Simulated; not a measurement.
`C[BH][GeH3]` + `CCN` → `CC[NH][GeH3]` + `BC` at 500 K and 1 bar (cleavage of the Ge–B bond).

Calculated with an electronic-structure code (gas phase, PBE0-D4/def2-TZVP geometries, no zero-point term in ΔE). CCSD(T)/CBS is the MP2 limit (def2-TZVPP, def2-QZVPP) plus CCSD(T) − MP2 in def2-TZVPP, frozen cores. This one scheme is used for every species. For Ge outer-core shells are correlated without core-valence functions, which leaves a few kJ/mol of doubt a bond. Scalar relativity is left out up to krypton. One conformer a species, not always the lowest.

```tsv
species	CCSD(T)/CBS energy (Eh)	H − E (kJ/mol)	S (J/(mol·K))
`C[BH][GeH3]`	-2143.14307	227.9	385.0
`CCN`	-135.01652	275.2	315.2
`CC[NH][GeH3]`	-2212.32878	324.6	407.9
`BC`	-65.83255	172.2	281.8
```

H − E and S are ideal-gas, rigid-rotor, harmonic terms from PBE0-D4/def2-TZVP, for one conformer and one mirror image of each species. 1 Eh = 2625.50 kJ/mol, R = 8.31446 J/(mol·K).

Task: By hand: ΔE, ΔH, ΔS and ΔG.

Result: ΔE = (-2212.32878) + (-65.83255) − (-2143.14307) − (-135.01652) = -0.00174 Eh = -4.6 kJ/mol. Δ(H − E) = 324.6 + 172.2 − 227.9 − 275.2 = -6.3, so ΔH = -10.9 kJ/mol. ΔS = 407.9 + 281.8 − 385.0 − 315.2 = -10.5 J/(mol·K). ΔG = -10.9 − 500 × (-10.5)/1000 = -5.7 kJ/mol.

Task: By hand: the equilibrium constant, and the temperature at which ΔG would vanish if ΔH and ΔS stayed fixed.

Result: log₁₀ K = −ΔG/(RT ln 10) = 0.6. ΔG = 0 at ΔH/ΔS = 1038 K, though so small a ΔS makes that figure unsure.

TΔS isn't small against ΔH here. The sign of ΔG lies within the doubt. A doubt of 5 kJ/mol in ΔE shifts log₁₀ K by 0.5 here. Other conformers and mirror images would add mixing entropy, several J/(mol·K) or more a flexible species. Modes under 60 cm⁻¹, often nearly free rotors, make the harmonic entropy too high. These are equilibria of isolated gas molecules and say nothing of rates. Largest T1 diagnostic: 0.012 (customary marks: 0.02 for closed shells, 0.045 for open ones).

Wall times of runs on species here (7 to 13 atoms): PBE0-D4/def2-TZVPP single point (4 runs), 1.2 to 4.8 s each on 2 threads; MP2/def2-QZVPP single point (3 runs), 6.5 to 28 s each on 2 threads, plus one NVIDIA H100 GPU for one of the runs; CCSD(T)/def2-TZVPP single point (4 runs), 6 s to 1.9 min each on 2 threads, plus one NVIDIA H100 GPU for one of the runs; PBE0-D4/def2-TZVP vibrational analysis (4 runs), 38 s to 2.3 min each on 2 threads, plus one NVIDIA H100 GPU for one of the runs. The processor was AMD EPYC 7R13 (where recorded). Some hosts and some GPUs were shared, so the times are rough. The program was a development build.
